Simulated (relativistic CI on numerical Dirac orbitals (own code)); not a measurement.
**Line list: Electric-dipole lines, Og109+**

Method of calculation: Dirac-Coulomb-Breit CI, separate exchange-only KLI orbitals for each configuration, QED by a radiative potential, unscaled Slater integrals (own radial code, finite nucleus).

Configurations in the expansion (outside the closed core 1s2): 2s²2p⁵, 2s2p⁶, 2s²2p⁴3s, 2s²2p⁴3p, 2s²2p⁴3d, 2p⁶3s, 2s2p⁵3s, 2s²2p⁴4s, 2p⁶3p, 2s²2p³3s², 2s²2p⁴4p, 2s²2p⁴4d, 2p⁶3d, 2s2p⁵3p, 2s²2p⁴4f, 2s²2p³3s3p. Levels of other configurations are missing.

```csv
λ vac (Å),Lower,Upper,A (s⁻¹),log gf,S velocity/length
0.3111,2s²2p⁵ ²P°3/2 [1],2s²2p⁴3d ²P3/2 [89],1.47e+16,-0.07,0.99
0.3112,2s²2p⁵ ²P°3/2 [1],2s²2p⁴3d ²F5/2 [88],8.75e+15,-0.12,0.99
0.4837,2s²2p⁵ ²P°1/2 [2],2s²2p⁴3d ²P1/2 [109],2.00e+16,0.15,0.99
0.4838,2s²2p⁵ ²P°1/2 [2],2s²2p⁴3d ²D3/2 [108],1.99e+16,0.45,0.99
0.4839,2s²2p⁵ ²P°3/2 [1],2s²2p⁴3d ²D5/2 [25],5.87e+15,0.09,0.99
0.4856,2s²2p⁵ ²P°3/2 [1],2s²2p⁴3d ²P3/2 [24],1.38e+16,0.29,0.99
0.4856,2s²2p⁵ ²P°3/2 [1],2s²2p⁴3d ²D5/2 [23],1.30e+16,0.44,0.99
0.6220,2s²2p⁵ ²P°3/2 [1],2s²2p⁴3s ²P3/2 [5],2.84e+15,-0.18,0.99
0.7771,2s²2p⁴3p ⁴D°7/2 [10],2s2p⁵3p ²D5/2 [99],2.56e+15,0.14,0.98
0.7829,2s²2p⁵ ²P°3/2 [1],2s2p⁶ ²S1/2 [3],3.74e+15,-0.16,0.98
0.7870,2s²2p⁴3s ⁴P5/2 [4],2s2p⁵3s ⁴P°5/2 [68],1.73e+15,-0.02,1.02
1.3539,2s²2p⁴3p ⁴D°7/2 [10],2s²2p⁴4d ⁴F9/2 [42],9.93e+14,0.44,0.99
1.3541,2s²2p⁴3p ²D°5/2 [11],2s²2p⁴4d ²F7/2 [43],7.68e+14,0.23,0.99
1.3860,2s²2p⁴3d ²F7/2 [15],2s²2p⁴4f ²G°9/2 [47],2.06e+15,0.77,1.00
1.3867,2s²2p⁴3d ²F5/2 [16],2s²2p⁴4f ²G°7/2 [48],1.58e+15,0.56,1.00
1.3868,2s²2p⁴3d ²D3/2 [19],2s²2p⁴4f ²F°5/2 [53],2.01e+15,0.54,1.00
1.3872,2s²2p⁴3d ⁴D3/2 [17],2s²2p⁴4f ²F°5/2 [49],1.15e+15,0.30,1.00
1.4859,2s²2p⁴3d ⁴F9/2 [20],2s²2p⁴4f ⁴G°11/2 [54],2.03e+15,0.91,1.00
1.4861,2s²2p⁴3d ²F7/2 [21],2s²2p⁴4f ²G°9/2 [55],1.77e+15,0.77,1.00
1.4898,2s²2p⁴3d ²D5/2 [25],2s²2p⁴4f ²F°7/2 [59],2.01e+15,0.73,1.00
1.4973,2s²2p⁴3d ²P3/2 [24],2s²2p⁴4f ²D°5/2 [58],1.37e+15,0.44,1.00
1.4974,2s²2p⁴3d ²D5/2 [23],2s²2p⁴4f ²F°7/2 [56],1.53e+15,0.61,1.00
1.7991,2s²2p⁴3p ⁴D°7/2 [10],2s²2p⁴4s ⁴P5/2 [26],4.80e+14,0.14,1.01
2.6765,2s²2p⁴3s ²P3/2 [5],2s²2p⁴3p ²P°3/2 [13],2.16e+14,-0.03,0.98
2.7116,2s²2p⁴3s ²S1/2 [6],2s²2p⁴3p ²P°3/2 [14],2.59e+14,0.06,1.01
2.7155,2s²2p⁴3p ²D°5/2 [7],2s²2p⁴3d ²F7/2 [15],2.23e+14,0.30,1.03
2.7225,2s²2p⁴3s ⁴P5/2 [4],2s²2p⁴3p ²D°5/2 [11],1.54e+14,0.01,1.01
2.7238,2s²2p⁴3s ⁴P5/2 [4],2s²2p⁴3p ⁴D°7/2 [10],2.89e+14,0.41,1.03
6.7041,2s²2p⁴4p ²D°5/2 [28],2s²2p⁴4d ²F7/2 [36],6.23e+13,0.53,1.03
6.7137,2s²2p⁴4s ⁴P5/2 [26],2s²2p⁴4p ⁴D°7/2 [32],6.71e+13,0.56,1.03
```

Terms are leading LS components. Brackets give the number of a level in order of energy, since labels repeat. The list gives strong lines, with weight on those to low levels, among the lowest 162 of 234 levels, so that lines to higher ones, which can be the strongest, are missing. Levels whose partners in the same complex of configurations lie outside the list can be far off, and so can their lines. Rates are taken at the computed energies, electric ones in the length gauge. A velocity-to-length ratio far from 1 marks an uncertain rate.

At this charge energies of transitions that change n are usually good to better than 1 %, and those within a shell (Δn = 0) to a few per cent.

LS names give the leading component of a level, which can be under half, so a name can repeat, a term be missing and a line seem to break the LS rules.

The run behind this needed 0.73 s of wall time on one thread (processor not recorded).
